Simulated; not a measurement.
InH2(nPr) (C3H9In). Total charge 0; singlet. Geometry PBE0-D4/def2-SVP, basis def2-TZVP.

```json
{"run": "A", "HOMO (eV)": "-5.98", "LUMO (eV)": "-2.32"}
{"run": "B", "HOMO (eV)": "-8.38", "LUMO (eV)": "-0.82"}
{"run": "C", "HOMO (eV)": "-9.23", "LUMO (eV)": "-0.17"}
{"run": "D", "HOMO (eV)": "-6.18", "LUMO (eV)": "-2.02"}
{"run": "E", "HOMO (eV)": "-7.08", "LUMO (eV)": "-1.59"}
{"run": "F", "HOMO (eV)": "-6.69", "LUMO (eV)": "-1.94"}
```

In the def2 sets In takes a core potential; there is no spin–orbit coupling. HSE06 is defined as in plane-wave codes, on full-range PBE exchange.

The runs used CAM-B3LYP, HSE06, PBE, PBE0, r2SCAN, ωB97M-V. Estimate which is which.

A PBE (0 % exact exchange); B CAM-B3LYP (range-separated); C ωB97M-V (range-separated); D r2SCAN (0 % exact exchange); E PBE0 (25 % exact exchange); F HSE06 (range-separated). Exact exchange lowers occupied and raises empty levels; among semilocal functionals meta-GGAs tend to open the gap a little, and such runs are hard to tell apart. The gap grows from 3.66 eV (PBE) to 9.06 eV (ωB97M-V).

Timing: 6 timed runs behind this (inputs of 13 atoms) needed 1.6 to 7.5 s of wall time each (median 3.1 s), on 4 threads of Arm Neoverse V2. Among them: PBE0-D4/def2-TZVP single point, 3.5 s; wB97M-V/def2-TZVP single point, 7.5 s. The times give a sense of scale, and aren't a controlled comparison. The hosts were shared, and the program was a development build.
